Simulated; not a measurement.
No70+, 32 electrons, occupied as [Ar] 3d10 4s2 4p2 (the NIST ground configuration). All-electron calculation, scalar-relativistic Kohn-Sham, r2SCAN, spin-polarised, spherical densities, finite nucleus; open shells are filled with parallel spins first (spin-orbit coupling, left out, can overturn this in heavy ions); meta-GGA in the generalised Kohn-Sham scheme; Fermi nuclear charge, rms radius 5.9 fm (estimated from 0.836 A^(1/3) + 0.57 fm). Program: a radial shooting solver on a logarithmic mesh with Libxc functionals.

Normalised radial functions P(r) = r R(r), r in bohr:

```
   r/bohr * 3p up, o 3d up (the largest magnitude, 3.02, reaches the edge; | marks zero, & curves that meet)
0.0009966                             &
 0.001417                             o*
 0.002031                             o*
 0.002888                             o*
 0.004107                             o  *
 0.005839                             o   *
 0.008303                             o      *
  0.01181                             |o        *
  0.01679                             | o           *
  0.02406                             |    o           *
  0.03421                             |        o     *
  0.04865                             |     *         o
  0.06917                   *         |                      o
  0.09836    *                        |                          o
   0.1399   *                         |                      o
   0.1989               *             |           o
    0.285                         *   |  o
   0.4053                             &
   0.5763                             &
   0.8195                             &
```

3p up: eigenvalue -10419.7 eV, 1 radial node at r = 0.0563 bohr, <r> = 0.130 bohr, 90 % of the charge inside 0.194 bohr. 3d up: eigenvalue -9264.4 eV, 0 radial nodes, <r> = 0.118 bohr, 90 % of the charge inside 0.181 bohr.

Timing: the calculation behind this needed 0.21 s of wall time on one thread (processor not recorded).
